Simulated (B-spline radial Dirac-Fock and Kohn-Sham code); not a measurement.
Magnetic form factor of the 3d shell of Am⁷³⁺

System: Am⁷³⁺, [Ar] 3d4.

The computed values come from an atomic code on a B-spline grid: relativistic Hartree-Fock (Dirac-Fock) wave functions, averaged over the configuration. ⟨j_K⟩ is the integral of the 3d radial density with the spherical Bessel function j_K(4πsr), s = sin θ/λ.

```
s (Å⁻¹)    ⟨j0⟩    ⟨j2⟩    ⟨j4⟩
      0  1.0000  0.0000  0.0000
   0.05  0.9997  0.0001  0.0000
    0.1  0.9987  0.0005  0.0000
   0.15  0.9971  0.0012  0.0000
    0.2  0.9948  0.0021  0.0000
   0.25  0.9918  0.0033  0.0000
    0.3  0.9883  0.0047  0.0000
   0.35  0.9841  0.0063  0.0000
    0.4  0.9793  0.0083  0.0000
   0.45  0.9738  0.0104  0.0000
    0.5  0.9678  0.0128  0.0001
    0.6  0.9539  0.0182  0.0001
    0.7  0.9378  0.0245  0.0003
    0.8  0.9196  0.0316  0.0004
    0.9  0.8993  0.0394  0.0007
      1  0.8772  0.0477  0.0010
    1.1  0.8534  0.0567  0.0014
    1.2  0.8280  0.0660  0.0020
    1.4  0.7734  0.0857  0.0035
    1.6  0.7148  0.1060  0.0057
```

Radial moments of the shell: ⟨r²⟩ = 0.01778, ⟨r⁴⟩ = 0.0005280, ⟨r⁶⟩ = 2.358e-05 in powers of bohr.
